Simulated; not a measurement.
Reaction (atomization): `C=N[SiH2][SiH2]O` → C• + 7 H• + N• + O• + 2 Si•

Gas-phase electronic energies from the program, PBE0-D4/def2-TZVP geometries. CBS: MP2 limit from def2 TZ/QZ plus the TZ coupled-cluster correction, frozen cores. This one scheme is used for every species, atoms too. Functionals use def2-TZVPP. B3LYP here is the variant with VWN-RPA as its local correlation; programs differ in this. Open shells (•) are unrestricted, without spin–orbit coupling. Spin–orbit coupling would lower the free atoms: a little for C, O, Si. Each species was taken in one conformer, which may not be the lowest.

```json
{"level": "LDA (SPW92)", "ΔE (kJ/mol)": "4769.1"}
{"level": "B3LYP-D4", "ΔE (kJ/mol)": "4209.3"}
{"level": "ωB97X-V", "ΔE (kJ/mol)": "4227.0"}
{"level": "revPBE", "ΔE (kJ/mol)": "4081.2"}
{"level": "B3LYP", "ΔE (kJ/mol)": "4166.3"}
{"level": "LC-ωPBE", "ΔE (kJ/mol)": "4159.5"}
{"level": "HF/def2-TZVPP", "ΔE (kJ/mol)": "2990.8"}
{"level": "SCS-MP2/def2-QZVPP", "ΔE (kJ/mol)": "4226.2"}
```

Problem. What does CCSD(T)/CBS give? (Best estimate.)

Solution. The program gave: +4207.6 kJ/mol. The listed levels differ from it by 561.5, 1.7, 19.4, -126.4, -41.3, -48.1, -1216.8, 18.6 kJ/mol.

Largest T1 diagnostic among the species: 0.013.

At CCSD(T), def2-SVP lies −315.3 kJ/mol from the extrapolated value and def2-TZVPP −127.5 kJ/mol: correlation converges slowly with the basis, and small sets miss more of it in the bonded molecule than in its fragments. The D4 term adds +43.0 kJ/mol with B3LYP and +22.8 kJ/mol with PBE0; it sums over pairs of atoms, weighted by their polarisabilities, and B3LYP, whose exchange is more repulsive, gets the larger term. In def2-TZVPP, CCSD(T) changes the Hartree–Fock value by +1089.3 kJ/mol (the triples alone add +63.0 kJ/mol) and MP2 changes it by +1133.2 kJ/mol; breaking electron pairs costs correlation energy, which Hartree–Fock lacks.

For atomizations the MP2-based limit and the directly extrapolated one differ by several kJ/mol either way, and by 10 to 25 for some Ge, Se and Sn compounds, so smaller differences from it don't rank the levels.

Wall times of runs on species here (12 atoms): LC-wPBE/def2-TZVPP single point, 3.3 s; CCSD(T)/def2-SVP single point, 6 s; B3LYP-D4/def2-TZVPP single point, 6 s; MP2/def2-QZVPP single point, 27 s; PBE0-D4/def2-TZVP relaxation, 84 s; CCSD(T)/def2-TZVPP single point, 3.3 min. They ran on 4 threads of Arm Neoverse V1. The hosts were shared, and the program was a development build.
